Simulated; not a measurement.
H I, 1 electrons, occupied as 1s1 (the NIST ground configuration). Calculated with a radial shooting solver on a logarithmic mesh with Libxc functionals: scalar-relativistic Kohn-Sham, Wu-Cohen GGA, spin-unpolarised, spherical densities, point nucleus; without spin polarisation the odd electron is poorly described.

Normalised radial functions P(r) = r R(r), r in bohr:

```
   r/bohr * 1s (the largest magnitude, 0.702, reaches the edge; | marks zero)
  0.05453 |       *
  0.06348 |        *
  0.07391 |         *
  0.08673 |           *
    0.101 |             *
   0.1175 |              *
   0.1379 |                 *
   0.1606 |                   *
   0.1869 |                      *
   0.2194 |                         *
   0.2554 |                            *
   0.2973 |                                *
   0.3489 |                                   *
   0.4062 |                                       *
   0.4729 |                                           *
   0.5549 |                                              *
    0.646 |                                                 *
    0.752 |                                                    *
   0.8825 |                                                     *
    1.027 |                                                      *
    1.196 |                                                      *
    1.404 |                                                    *
    1.634 |                                                *
    1.902 |                                            *
    2.232 |                                      *
    2.599 |                               *
    3.025 |                         *
     3.55 |                  *
    4.133 |             *
    4.812 |        *
    5.646 |    *
    6.573 |  *
```

1s: eigenvalue -6.367 eV, 0 radial nodes, <r> = 1.64 bohr, 90 % of the charge inside 2.97 bohr.

Time and hardware: the calculation behind this took 0.02 s on one thread (processor not recorded).
